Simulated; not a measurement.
Species: Ra2+. Configuration: [Rn] (the NIST ground configuration).

Calculated with a radial shooting solver on a logarithmic mesh with Libxc functionals: Dirac Kohn-Sham, BLYP, spin-unpolarised, spherical densities, finite nucleus; Fermi nuclear charge, rms radius 5.7211 fm.

Energy parts (hartree):
total: -25039.3600
kinetic: 29961.7808
electron-nucleus: -63969.2639
Hartree: 9410.5712
exchange-correlation: -442.4480

Orbitals (lengths in bohr, moments of r in powers of bohr; r(90%) holds 90 % of the orbital's charge):
1s1/2: occ. 2; eigenvalue (hartree) -3819.033; r(90%) 0.0269
2s1/2: occ. 2; eigenvalue (hartree) -701.5647; r(90%) 0.0953
2p1/2: occ. 2; eigenvalue (hartree) -676.0607; r(90%) 0.0829
2p3/2: occ. 4; eigenvalue (hartree) -563.0291; r(90%) 0.0957
3s1/2: occ. 2; eigenvalue (hartree) -174.3211; r(90%) 0.232
3p1/2: occ. 2; eigenvalue (hartree) -162.6234; r(90%) 0.224
3p3/2: occ. 4; eigenvalue (hartree) -136.8961; r(90%) 0.248
3d3/2: occ. 4; eigenvalue (hartree) -117.8649; r(90%) 0.223
3d5/2: occ. 6; eigenvalue (hartree) -112.5286; r(90%) 0.229
4s1/2: occ. 2; eigenvalue (hartree) -43.08012; r(90%) 0.493
4p1/2: occ. 2; eigenvalue (hartree) -37.86307; r(90%) 0.498
4p3/2: occ. 4; eigenvalue (hartree) -31.31264; r(90%) 0.548
4d3/2: occ. 4; eigenvalue (hartree) -22.86189; r(90%) 0.561
4d5/2: occ. 6; eigenvalue (hartree) -21.64502; r(90%) 0.577
4f5/2: occ. 6; eigenvalue (hartree) -10.58208; r(90%) 0.602
4f7/2: occ. 8; eigenvalue (hartree) -10.27956; r(90%) 0.610
5s1/2: occ. 2; eigenvalue (hartree) -9.30548; r(90%) 1.04
5p1/2: occ. 2; eigenvalue (hartree) -7.36139; r(90%) 1.10
5p3/2: occ. 4; eigenvalue (hartree) -5.92229; r(90%) 1.21
5d3/2: occ. 4; eigenvalue (hartree) -3.09467; r(90%) 1.44
5d5/2: occ. 6; eigenvalue (hartree) -2.89047; r(90%) 1.48
6s1/2: occ. 2; eigenvalue (hartree) -1.71837; r(90%) 2.38
6p1/2: occ. 2; eigenvalue (hartree) -1.20071; r(90%) 2.74
6p3/2: occ. 4; eigenvalue (hartree) -0.98830; r(90%) 3.10

The highest occupied level is 6p3/2 at -26.893 eV. The electron density at the nucleus is 4.436e+06 e/bohr^3. The density falls to 0.001 e/bohr^3 at r = 3.95 bohr. For comparison, the ionisation energy in NIST's Atomic Spectra Database is 31 eV (theoretical). In exact Kohn-Sham theory the highest level is minus the ionisation energy, but local and semilocal functionals leave it too shallow, through self-interaction and a potential that decays too fast; potentials with the right tail come closer. Summed over all electrons, <r^2> = 57.97 bohr^2, which gives a Langevin (diamagnetic) susceptibility term of -45.9 x 10^-6 cm^3/mol.

The run behind this took 0.14 s of wall time on one thread (processor not recorded).
